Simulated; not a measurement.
Reaction (substitution at a C–N bond): `C=C(N)N` + `[SiH3]S` → `C=C(N)S[SiH3]` + NH₃

Calculated with an electronic-structure code (gas phase, PBE0-D4/def2-TZVP geometries, no zero-point term in ΔE). CCSD(T)/CBS is the MP2 limit (def2-TZVPP, def2-QZVPP) plus CCSD(T) − MP2 in def2-TZVPP, frozen cores. This one scheme is used for every species. DFT in def2-TZVPP. Each species was taken in one conformer, which may not be the lowest.

`C=C(N)N`:

Cartesian coordinates in Å:
```
C -1.012 -0.863 0.183
C -0.003 -0.002 0.000
N 0.963 -0.124 -0.993
N 0.216 1.129 0.780
H -1.047 -1.802 -0.353
H -1.817 -0.640 0.871
H 1.903 0.029 -0.654
H 0.891 -0.979 -1.520
H 0.422 1.954 0.233
H -0.515 1.300 1.452
```

`[SiH3]S`:

```xyz
6

Si    0.120   -0.094    0.505
S     0.061   -0.456   -1.600
H     0.829    1.172    0.823
H     0.864   -1.246    1.068
H    -1.244   -0.037    1.089
H    -0.630    0.661   -1.885
```

`C=C(N)S[SiH3]`:

```xyz
12

C    -0.188   -1.343   -1.657
C    -0.403   -0.413   -0.727
N    -1.144   -0.589    0.433
S     0.327    1.195   -0.881
Si    1.092    1.411    1.111
H     0.514   -1.174   -2.460
H    -0.706   -2.295   -1.618
H    -1.748    0.187    0.663
H    -1.621   -1.477    0.489
H     1.970    2.606    1.023
H     1.876    0.216    1.506
H     0.032    1.676    2.117
```

NH₃:

Z-matrix (Å, degrees):
```
N
H 1 1.013
H 1 1.013 2 107.1
H 1 1.013 2 107.1 3 -114.5
```

| level | ΔE (eV) |
| --- | --- |
| ωB97X-V | 0.09 |
| r2SCANh | 0.09 |

(1) What does CCSD(T)/CBS give? (An estimate is asked.)

Largest T1 diagnostic among the species: 0.012.

Results:

(1) The calculation gave: 0.00 eV. The listed levels differ from it by 0.09, 0.09 eV.

From PBE to PBE0 (25 % exact exchange), in def2-TZVPP and without D4, ΔE moves by +0.04 eV. Leaving LDA and LC-ωPBE aside and taking each functional with its dispersion term where it has one, the values, not all of them listed here, spread over 0.15 eV, from revPBE-D4 to CAM-B3LYP-D4. LDA lies +0.03 eV from PBE without D4. The D4 term adds −0.11 eV with B3LYP and −0.06 eV with PBE0; it sums over pairs of atoms, weighted by their polarisabilities, and B3LYP, whose exchange is more repulsive, gets the larger term.

B3LYP here is the variant with VWN-RPA as its local correlation; programs differ in this.

CCSD(T)/CBS has its own doubt, a few kJ/mol and more with outer-core shells, so smaller differences from it don't rank the levels.

Wall-clock times of runs on species here (4 to 12 atoms): revPBE-D4/def2-TZVPP single point (4 runs), 0.56 to 2.3 s each on 2 to 4 threads; CAM-B3LYP-D4/def2-TZVPP single point (4 runs), 0.56 to 3 s each on 2 to 4 threads; PBE0-D4/def2-TZVPP single point (4 runs), 0.46 to 3.1 s each on 2 to 4 threads; CCSD(T)/def2-QZVPP single point, 10 s on 2 threads; MP2/def2-QZVPP single point (3 runs), 5.5 to 22 s each on 2 to 4 threads; PBE0-D4/def2-TZVP vibrational analysis (4 runs), 7.5 s to 2.4 min each on 2 to 4 threads. They ran on various AMD EPYC and Intel Xeon processors (where recorded). Some hosts were shared, so the times are rough. The program was a development build.
